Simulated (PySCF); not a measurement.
Species: RuCp(CO)2F, C7H5FO2Ru (singlet state).
Bonds: Ru1–C2, Ru1–C3, Ru1–C4, Ru1–C5, Ru1–C6, Ru1–C12, Ru1–C14, Ru1–F16, C2–C3, C2–C6, C3–C4, C4–C5, C5–C6, C12–O13, C14–O15. Hydrogens: H7 on C2; H8 on C3; H9 on C4; H10 on C5; H11 on C6.

Computed by this run: PBE0-D3(BJ)/def2-SVP geometry optimisation, gas phase, def2 core potentials past Kr (PySCF 2.14.0); density fitting, grid level 1; the optimiser is geomeTRIC in internal coordinates, started from a GFN2-xTB structure with every atom displaced at random (about 0.03 Å).

Step 1: E = -16709.4177 eV
```
atom  x, y, z in Å  |  force x, y, z in eV/Å
Ru1     0.0039   -0.0871   -0.7824   -0.978   0.592  -0.238
C2     -1.2687    0.0864    1.0970   -0.509   0.081   0.154
C3     -0.2410    1.0750    1.1113    1.490  -0.607   0.118
C4      1.0117    0.3718    1.1105   -0.203   0.332   0.331
C5      0.7577   -1.0499    1.0641    0.129   0.424   0.750
C6     -0.6529   -1.1875    1.0777    0.084  -0.347   0.318
H7     -2.3326    0.2888    1.2287    0.017  -0.129  -0.339
H8     -0.2763    2.1548    1.2534   -0.415  -0.016  -0.230
H9      1.9534    0.8705    1.3364    0.210  -0.133  -0.414
H10     1.5006   -1.8327    1.2219   -0.117  -0.014  -0.284
H11    -1.1720   -2.1430    1.0846   -0.128  -0.013  -0.252
C12     1.4831   -0.1108   -1.9298   -1.159  -0.085   0.821
O13     2.3699   -0.1260   -2.6363    1.015   0.022  -0.703
C14    -0.8636    1.1910   -1.8587    0.869  -0.902   0.430
O15    -1.3636    1.9751   -2.5074   -0.574   0.757  -0.465
F16    -0.9440   -1.5104   -1.8045    0.270   0.038   0.003
```

Step 2: E = -16709.5588 eV
```
atom  x, y, z in Å  |  force x, y, z in eV/Å
Ru1    -0.0119   -0.0771   -0.7669   -0.529  -0.093  -0.256
C2     -1.2786    0.0831    1.1005    0.072   0.005   0.102
C3     -0.2118    1.0504    1.1072   -0.113   0.451   0.162
C4      1.0260    0.3766    1.1052    0.440  -0.069   0.415
C5      0.7514   -1.0345    1.1028    0.038  -0.260   0.356
C6     -0.6620   -1.1959    1.1001    0.261   0.134   0.215
H7     -2.3509    0.2848    1.1774    0.203  -0.022  -0.198
H8     -0.2775    2.1317    1.2045   -0.306   0.080  -0.150
H9      1.9965    0.8679    1.2527   -0.191  -0.245  -0.272
H10     1.4896   -1.8241    1.2245   -0.019  -0.081  -0.221
H11    -1.1846   -2.1493    1.0633   -0.023  -0.037  -0.127
C12     1.4699   -0.1048   -1.9060    0.103  -0.065  -0.096
O13     2.3826   -0.1120   -2.5990   -0.156   0.027   0.181
C14    -0.8575    1.1865   -1.8389    0.088   0.186  -0.138
O15    -1.3812    1.9872   -2.4653   -0.043   0.001   0.039
F16    -0.9344   -1.5044   -1.7956    0.175  -0.013  -0.011
```

Step 3: E = -16709.6223 eV
```
atom  x, y, z in Å  |  force x, y, z in eV/Å
Ru1    -0.0279   -0.0713   -0.7543   -0.181  -0.233  -0.222
C2     -1.2677    0.0859    1.1043    0.092   0.011   0.149
C3     -0.2066    1.0656    1.1097   -0.110  -0.064   0.081
C4      1.0309    0.3703    1.1151    0.307   0.140   0.203
C5      0.7585   -1.0441    1.1287   -0.218   0.072   0.097
C6     -0.6538   -1.1966    1.1233    0.110   0.147   0.027
H7     -2.3394    0.2816    1.1307    0.065   0.014  -0.057
H8     -0.3187    2.1484    1.1540   -0.061  -0.017  -0.033
H9      2.0163    0.8408    1.1920   -0.149  -0.123  -0.106
H10     1.4897   -1.8459    1.1989    0.026  -0.016  -0.118
H11    -1.1824   -2.1462    1.0508   -0.005   0.000  -0.026
C12     1.4574   -0.1093   -1.8813    0.607   0.019  -0.445
O13     2.3906   -0.1122   -2.5541   -0.554  -0.003   0.440
C14    -0.8625    1.1987   -1.8294   -0.230   0.450  -0.201
O15    -1.4016    2.0102   -2.4366    0.251  -0.343   0.235
F16    -0.9172   -1.5099   -1.7855    0.051  -0.056  -0.026
```

Step 4: E = -16709.6373 eV
```
atom  x, y, z in Å  |  force x, y, z in eV/Å
Ru1    -0.0360   -0.0742   -0.7537   -0.071  -0.163  -0.146
C2     -1.2647    0.0866    1.1145    0.052   0.014   0.102
C3     -0.2067    1.0666    1.1160   -0.061  -0.057   0.007
C4      1.0342    0.3727    1.1185    0.026   0.068   0.061
C5      0.7557   -1.0407    1.1333   -0.008   0.012   0.032
C6     -0.6523   -1.1943    1.1330   -0.024   0.068  -0.041
H7     -2.3346    0.2826    1.1258   -0.004   0.028  -0.007
H8     -0.3382    2.1473    1.1426    0.018   0.004   0.004
H9      2.0213    0.8332    1.1624   -0.029  -0.024  -0.028
H10     1.4860   -1.8461    1.1747    0.022   0.009  -0.060
H11    -1.1821   -2.1426    1.0494    0.007  -0.001   0.010
C12     1.4556   -0.1124   -1.8754    0.323   0.025  -0.221
O13     2.3971   -0.1137   -2.5316   -0.310  -0.006   0.238
C14    -0.8642    1.2044   -1.8264   -0.110   0.177  -0.057
O15    -1.3970    2.0201   -2.4294    0.132  -0.142   0.101
F16    -0.9083   -1.5234   -1.7873    0.035  -0.013   0.004
```

Task: Estimate the geometry and energy of step 5. (The exact step hangs on the optimiser's Hessian estimate; all steps are aligned on step 4, rigid shifts and turns removed.)

Result: E = -16709.6421 eV, largest force 0.084 eV/Å
```
atom  x, y, z in Å  |  force x, y, z in eV/Å
Ru1    -0.0424   -0.0795   -0.7560   -0.043  -0.067  -0.025
C2     -1.2653    0.0875    1.1244    0.021  -0.016   0.034
C3     -0.2095    1.0663    1.1188   -0.027   0.007  -0.023
C4      1.0323    0.3756    1.1172   -0.038  -0.027  -0.013
C5      0.7551   -1.0387    1.1300    0.035   0.023   0.010
C6     -0.6527   -1.1923    1.1359   -0.050  -0.007  -0.040
H7     -2.3345    0.2865    1.1333   -0.016   0.014   0.011
H8     -0.3466    2.1467    1.1396    0.039   0.003   0.014
H9      2.0189    0.8331    1.1436    0.040   0.028   0.005
H10     1.4875   -1.8434    1.1512    0.008   0.014  -0.018
H11    -1.1819   -2.1408    1.0506    0.005  -0.001   0.020
C12     1.4545   -0.1156   -1.8706   -0.012   0.024   0.018
O13     2.4018   -0.1162   -2.5123    0.010  -0.005   0.001
C14    -0.8651    1.2054   -1.8240    0.023  -0.040   0.024
O15    -1.3854    2.0273   -2.4257   -0.007   0.059  -0.025
F16    -0.9009   -1.5357   -1.7896    0.015  -0.009   0.007
```

The energy changes by -0.0048 eV. The first-order estimate −F·Δx gives -0.0079 eV and the mean of the old and new forces, exact on a quadratic surface, -0.0047 eV. The step makes an angle of 76° with the force vector and moves no atom by more than 0.024 Å.

The cost below is that of the whole optimisation. On one thread, Arm Neoverse V1 (aarch64) (shared host), this took 6.8 min and 0.93 GiB of memory at its peak.
